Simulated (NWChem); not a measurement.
```json
[
 {"": "A", "SMILES": "COB(Cl)I", "formula": "CH3BClIO", "geometry optimised at": "PBE0/def2-SVP"},
 {"": "B", "SMILES": "[SiH3][Cd][NH2]", "formula": "CdSiNH5", "geometry optimised at": "PBE0/def2-SVP"},
 {"": "C", "SMILES": "C[SiH](F)C", "formula": "C2H7FSi", "geometry optimised at": "PBE0/def2-SVP"},
 {"": "D", "SMILES": "S(C)[SiH2]O", "formula": "CH6OSSi", "geometry optimised at": "PBE0/def2-SVP"}
]
```

Question: Rank by dipole moment, lowest first, as NWChem gives it at TPSS/def2-SVP; def2 core potentials past Kr. Flexible species stand in one conformer each, which need not be the lowest.

Answer: B (1.22 D), C (1.78 D), D (2.06 D), A (2.52 D)
